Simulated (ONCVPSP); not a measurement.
**Pseudopotential generation for promethium: ONCV, PW91, scalar-relativistic.**

Input for ONCVPSP 4.0.1:

```
# ATOM AND REFERENCE CONFIGURATION
# atsym  z   nc   nv     iexc    psfile
  Pm 61.00    9    4  -109134      upf
#
#   n    l    f
    1    0    2.00
    2    0    2.00
    2    1    6.00
    3    0    2.00
    3    1    6.00
    3    2   10.00
    4    0    2.00
    4    1    6.00
    4    2   10.00
    4    3    5.00
    5    0    2.00
    5    1    6.00
    6    0    2.00
#
# PSEUDOPOTENTIAL AND OPTIMIZATION
# lmax
    3
#
#   l,   rc,      ep,       ncon, nbas, qcut
    0    2.25    0.00    3    7    5.40
    1    1.80    0.00    4    7    5.40
    2    2.25    0.24    4    8    4.60
    3    1.10    0.00    4    7   14.90
#
# LOCAL POTENTIAL
# lloc, lpopt,  rc(5),   dvloc0
    3    5    1.10    0.00
#
# VANDERBILT-KLEINMAN-BYLANDER PROJECTORs
# l, nproj, debl
    0    2    3.20
    1    2    2.40
    2    2    3.80
    3    0    2.30
#
# MODEL CORE CHARGE
# icmod, fcfact, rcfact
    2    0.15    0.65
#
# LOG DERIVATIVE ANALYSIS
# epsh1, epsh2, depsh
   -3.00    5.00    0.02
#
# OUTPUT GRID
# rlmax, drl
    6.00    0.01
#
# TEST CONFIGURATIONS
# ncnf
    4
# nvcnf
#   n    l    f
    4
    4    3    5.00
    5    0    2.00
    5    1    6.00
    6    0    1.00
#
    4
    4    3    5.00
    5    0    2.00
    5    1    6.00
    6    0    0.00
#
    4
    4    3    4.00
    5    0    2.00
    5    1    6.00
    6    0    0.00
#
    4
    4    3    3.00
    5    0    2.00
    5    1    6.00
    6    0    0.00
#
```

Command:

```bash
oncvpsp.x < Pm.dat > Pm.out
```

Resulting log (shortened: citation, most of the input echo, consistency checks and plot data are left out):

```
ONCVPSP  (Optimized Norm-Conservinng Vanderbilt PSeudopotential)
scalar-relativistic version 4.0.1

#   n    l    f        energy (Ha)
    1    0    2.00    -1.6547875E+03
    2    0    2.00    -2.6904974E+02
    2    1    6.00    -2.4027150E+02
    3    0    2.00    -5.8669087E+01
    3    1    6.00    -4.9634008E+01
    3    2   10.00    -3.7250476E+01
    4    0    2.00    -1.1663701E+01
    4    1    6.00    -8.6990132E+00
    4    2   10.00    -4.5126585E+00
    4    3    5.00    -8.1150424E-02
    5    0    2.00    -1.5406413E+00
    5    1    6.00    -8.3458741E-01
    6    0    2.00    -1.3146925E-01

Reference configufation results
  iterations    38
  all-electron total energy (Ha)   -1.00217833D+04

Begin loop to  construct optimized pseudo wave functions
and semi-local pseudopoentials for all angular momenta

Calculating optimized projector #   1

 for l=   0

    Fraction of norm inside rc  0.940144
    Optimizing pswf for qcut=   5.40 a_B^-1,  ecut=  14.56 Ha
    Residual kinetic energy error=  1.65D-06 Ha

    Energy error per electron        Cutoff
         Ha          eV             Ha
         0.01000     0.27211        6.87
         0.00100     0.02721        9.64
         0.00010     0.00272       11.56
         0.00001     0.00027       13.45

Calculating optimized projector #   2

 for l=   0

    Fraction of norm inside rc  0.052022
    Optimizing pswf for qcut=   5.40 a_B^-1,  ecut=  14.56 Ha
    Residual kinetic energy error=  1.07D-06 Ha

    Energy error per electron        Cutoff
         Ha          eV             Ha
         0.01000     0.27211        3.03
         0.00100     0.02721        8.46
         0.00010     0.00272       10.94
         0.00001     0.00027       12.98

   Wellstate for l =  1  n =  7
     eigenvalue =   1.5654
     asymptotic potential =   2.0654
     half-point radius =  4.0757

Calculating optimized projector #   1

 for l=   1

    Fraction of norm inside rc  0.626816
    Optimizing pswf for qcut=   5.39 a_B^-1,  ecut=  14.54 Ha
    Residual kinetic energy error=  6.96D-04 Ha

    Energy error per electron        Cutoff
         Ha          eV             Ha
         0.01000     0.27211        9.14
         0.00100     0.02721       13.97
         0.00010     0.00272       38.36
         0.00001     0.00027       47.22

Calculating optimized projector #   2

 for l=   1

    Fraction of norm inside rc  0.082610
    Optimizing pswf for qcut=   5.39 a_B^-1,  ecut=  14.54 Ha
    Residual kinetic energy error=  1.12D-03 Ha

    Energy error per electron        Cutoff
         Ha          eV             Ha
         0.01000     0.27211        9.33
         0.00100     0.02721       14.73
         0.00010     0.00272       28.87
         0.00001     0.00027       50.44

WARNING wellstate: moderately localized bound state found for n= 5 l=  2
WARNING scattering state with energy  0.05000000
WARNING will be used for the first projector

   Wellstate for l =  2  n =  6
     eigenvalue =   0.0500
     asymptotic potential =   0.5500
     half-point radius = 23.7285

   Wellstate for l =  2  n =  8
     eigenvalue =   3.8500
     asymptotic potential =   4.3500
     half-point radius =  4.1288

Calculating optimized projector #   1

 for l=   2

    Fraction of norm inside rc  0.056327
    Optimizing pswf for qcut=   4.60 a_B^-1,  ecut=  10.58 Ha
    Residual kinetic energy error=  9.02D-07 Ha

    Energy error per electron        Cutoff
         Ha          eV             Ha
         0.01000     0.27211        3.28
         0.00100     0.02721        5.48
         0.00010     0.00272        7.41
         0.00001     0.00027        9.01

Calculating optimized projector #   2

 for l=   2

    Fraction of norm inside rc  0.143508
    Optimizing pswf for qcut=   4.60 a_B^-1,  ecut=  10.58 Ha
    Residual kinetic energy error=  1.06D-04 Ha

    Energy error per electron        Cutoff
         Ha          eV             Ha
         0.01000     0.27211        8.02
         0.00100     0.02721        9.17
         0.00010     0.00272       11.47
         0.00001     0.00027       36.63

Calculating optimized projector #   1

 for l=   3

    Fraction of norm inside rc  0.646272
    Optimizing pswf for qcut=  14.90 a_B^-1,  ecut= 111.07 Ha
    Residual kinetic energy error=  9.50D-05 Ha

    Energy error per electron        Cutoff
         Ha          eV             Ha
         0.01000     0.27211       84.96
         0.00100     0.02721       97.48
         0.00010     0.00272      111.84

Construct Vanderbilt / Kleinmman-Bylander projectors

B matrix Hermiticity error, ll=   0
   1   2    9.7988E-05

  Orthonormal projector coefficients  2.3936E+01  8.6003E-01

B matrix Hermiticity error, ll=   1
   1   2   -2.4097E-04

  Orthonormal projector coefficients  1.9550E+01  1.2854E+00

B matrix Hermiticity error, ll=   2
   1   2   -6.8931E-05

  Orthonormal projector coefficients  1.2457E+01  6.5944E-01

Model core correction analysis
  based on d2Exc/dn_idn_j

d2excae - all-electron derivatives

   -1.733360D-02   -1.292490D-02   -1.018306D-02   -1.732223D-03
   -1.292462D-02   -2.501177D-02   -2.188060D-02   -1.491425D-03
   -1.018280D-02   -2.188057D-02   -2.223059D-02   -2.693698D-03
   -1.731767D-03   -1.491109D-03   -2.692993D-03   -2.613278D-02

d2excps - pseudofunction derivatives with no core correction

   -4.834798D-02   -2.361967D-02   -1.381738D-02   -2.625540D-03
   -2.362047D-02   -2.588527D-02   -2.268605D-02   -1.650725D-03
   -1.381744D-02   -2.268595D-02   -2.367837D-02   -2.769108D-03
   -2.625203D-03   -1.650232D-03   -2.768406D-03   -2.615211D-02

rms 2nd derivative error    8.742515E-03

amplitude prefactor, scale prefactor
    5.6021    1.2485

d2excps - pseudofunction derivatives with core correction

   -3.110118D-02   -1.718294D-02   -1.156356D-02   -2.075004D-03
   -1.718289D-02   -2.235408D-02   -2.069439D-02   -1.377155D-03
   -1.156328D-02   -2.069422D-02   -2.255617D-02   -2.617828D-03
   -2.074571D-03   -1.376830D-03   -2.617120D-03   -2.613010D-02

rms 2nd derivative error    3.871999E-03

Pseudoatom total energy  -68.491657

Diagnostic tests using Vanderbilt-Kleinman-Bylander pseudopotentials
  1 or more projectors used as specified by nproj input data

   l    rcore       rmatch      e in        delta e   norm test  slope test

   0   2.2584568   2.3270285  -1.5406413   0.0000056   1.0001199   1.0001181
   0   2.2584568   2.3270285  -0.1314693   0.0000018   1.0000307   1.0000182

   1   1.8100331   1.8649896  -0.8345874  -0.0000053   1.0000886   1.0001055
   1   1.8100331   1.8649896   1.5654126   0.0000140   1.0003273   1.0003273

   2   2.2584568   2.3270285   0.0500000   0.0000010   1.0000088   1.0000088
   2   2.2584568   2.3270285   3.8500000   0.0000801   1.0001153   1.0001153

   3   1.1016766   1.1351259  -0.0811504   0.0000378   0.9999241   0.9998376

 Testing for bound ghosts
   n   l    E NL Schr. Eq   E Basis Diag.   E Cutoff

       0                      -18.976972     37.31  WARNING - GHOST(-)
   1   0       -1.540636       -1.535900     37.31
   2   0       -0.131467       -0.098050     37.31

       1                       -7.368267     67.79  WARNING - GHOST(-)
   2   1       -0.834593       -0.833793     67.79

   3   2       -0.067735       -0.054993     67.43

 Testing for highly-localized positive-energy ghosts
       l    <radius>/rc     E Basis Diag.   E Cutoff

       0        0.700419        3.030571     37.31  WARNING - GHOST(+)

       2        0.297640        1.616696     67.43  WARNING - GHOST(+)

Test configuration 0

   n   l     f        eae           eps        diff
   1   0  2.0000-1654.78747933
   2   0  2.0000 -269.04973797
   2   1  6.0000 -240.27150360
   3   0  2.0000  -58.66908651
   3   1  6.0000  -49.63400799
   3   2 10.0000  -37.25047554
   4   0  2.0000  -11.66370061
   4   1  6.0000   -8.69901322
   4   2 10.0000   -4.51265854
   4   3  5.0000   -0.08115042   -0.08111259    3.78D-05
   5   0  2.0000   -1.54064127   -1.54063562    5.65D-06
   5   1  6.0000   -0.83458741   -0.83459267   -5.27D-06
   6   0  2.0000   -0.13146925   -0.13146748    1.77D-06

    Total energies and differences
      AE_ref= -1.00217833D+04  AE_tst= -1.00217833D+04  dif=  0.00D+00
      PS_ref= -6.84916566D+01  PS_tst= -6.84916566D+01  dif= -1.14D-13
      PSP excitation error=  1.14D-13

Test configuration 1

   n   l     f        eae           eps        diff
   1   0  2.0000-1655.00945955
   2   0  2.0000 -269.27068448
   2   1  6.0000 -240.49259423
   3   0  2.0000  -58.88864248
   3   1  6.0000  -49.85359373
   3   2 10.0000  -37.47019158
   4   0  2.0000  -11.88377027
   4   1  6.0000   -8.91928175
   4   2 10.0000   -4.73324915
   4   3  5.0000   -0.30208608   -0.30292262   -8.37D-04
   5   0  2.0000   -1.76414795   -1.76442425   -2.76D-04
   5   1  6.0000   -1.05755134   -1.05799762   -4.46D-04
   6   0  1.0000   -0.30615207   -0.30633085   -1.79D-04

    Total energies and differences
      AE_ref= -1.00217833D+04  AE_tst= -1.00215656D+04  dif=  2.18D-01
      PS_ref= -6.84916566D+01  PS_tst= -6.82711119D+01  dif=  2.21D-01
      PSP excitation error= -2.85D-03

Test configuration 2

   n   l     f        eae           eps        diff
   1   0  2.0000-1655.27181365
   2   0  2.0000 -269.53137461
   2   1  6.0000 -240.75346540
   3   0  2.0000  -59.14740088
   3   1  6.0000  -50.11238921
   3   2 10.0000  -37.72916641
   4   0  2.0000  -12.14306951
   4   1  6.0000   -9.17881198
   4   2 10.0000   -4.99313267
   4   3  5.0000   -0.56160358   -0.56285029   -1.25D-03
   5   0  2.0000   -2.02614598   -2.02601563    1.30D-04
   5   1  6.0000   -1.31718849   -1.31739501   -2.07D-04

    Total energies and differences
      AE_ref= -1.00217833D+04  AE_tst= -1.00211622D+04  dif=  6.21D-01
      PS_ref= -6.84916566D+01  PS_tst= -6.78708113D+01  dif=  6.21D-01
      PSP excitation error=  2.22D-04

Test configuration 3

psatom: WARNING lschvkbb convergence error n,l,iter=   4   3   3
ea(ii),et,emin,emax -8.111259E-02 -8.922385E-02 -8.922385E-02 -8.922385E-02
run_config: WARNING for fully non-local PS atom, stg. 1
 WARNING no output for configuration 4

Test configuration 4

psatom: WARNING lschvkbb convergence error n,l,iter=   4   3   3
ea(ii),et,emin,emax -8.111259E-02 -8.922385E-02 -8.922385E-02 -8.922385E-02
run_config: WARNING for fully non-local PS atom, stg. 1
 WARNING no output for configuration 5
```

Note: ghosts flagged at negative energy: s at -516.4 eV, p at -200.5 eV; GHOST(+) flagged for d at 44.0 eV, s at 82.5 eV. A true bound ghost makes a file unfit for plane-wave use.

The run took about 5.6 s on one core of a shared server CPU.
